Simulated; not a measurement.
The same molecule with X = Mg, Zn, Cd. PBE0-D4/def2-TZVP geometries, multiplicity 1. Each molecule was computed in one conformer, which needn't be the lowest.

Elements past krypton have def2 core potentials. Scalar relativity is left out up to krypton.

| X | molecule | mean X–Cl bond length / Å | mean X–S bond length / Å | LUMO energy (B3LYP/def2-TZVPP) / eV | LUMO energy (ωB97M-V/def2-TZVPP) / eV | LUMO energy (PBE/def2-TZVPP) / eV |
| --- | --- | --- | --- | --- | --- | --- |
| Mg | `C[S][Mg][Cl]` | 2.181 | 2.275 | -1.76 | -0.12 | -2.19 |
| Cd | `C[S][Cd][Cl]` | 2.283 | 2.324 | -1.92 | 0.11 | -2.46 |

**Question.** Give the row for X = Zn, `C[S][Zn][Cl]`. (An estimate is asked.)

**Answer.** The calculation gave: 
```json
{"X": "Zn", "molecule": "`C[S][Zn][Cl]`", "mean X–Cl bond length / Å": "2.099", "mean X–S bond length / Å": "2.151", "LUMO energy (B3LYP/def2-TZVPP) / eV": "-1.45", "LUMO energy (ωB97M-V/def2-TZVPP) / eV": "0.52", "LUMO energy (PBE/def2-TZVPP) / eV": "-2.01"}
```

From Mg to Cd the mean X–Cl bond length isn't monotonic: highest at Cd, lowest at Zn; the mean X–S bond length isn't monotonic: highest at Cd, lowest at Zn; the LUMO energy (B3LYP/def2-TZVPP) isn't monotonic: highest at Zn, lowest at Cd; the LUMO energy (ωB97M-V/def2-TZVPP) isn't monotonic: highest at Zn, lowest at Mg; the LUMO energy (PBE/def2-TZVPP) isn't monotonic: highest at Zn, lowest at Cd. Bonds lengthen as the atom grows down the group.

B3LYP here is the variant with VWN-RPA as its local correlation; programs differ in this.

Positive LUMOs are unbound, so they and the gaps depend on the basis.

Wall times of runs on species here (7 atoms): PBE0-D4/def2-TZVPP single point (3 runs), 2 to 6.5 s each; B97M-V/def2-TZVPP single point (3 runs), 4.2 to 18 s each; wB97M-V/def2-TZVPP single point (3 runs), 6 to 24 s each; PBE0-D4/def2-TZVP relaxation (3 runs), 20 to 82 s each; PBE0-D4/def2-TZVP vibrational analysis (3 runs), 54 s to 3.4 min each. They ran on 2 to 4 threads of Intel Xeon 6975P-C (where recorded). Some hosts were shared with other jobs. The program was a development build.
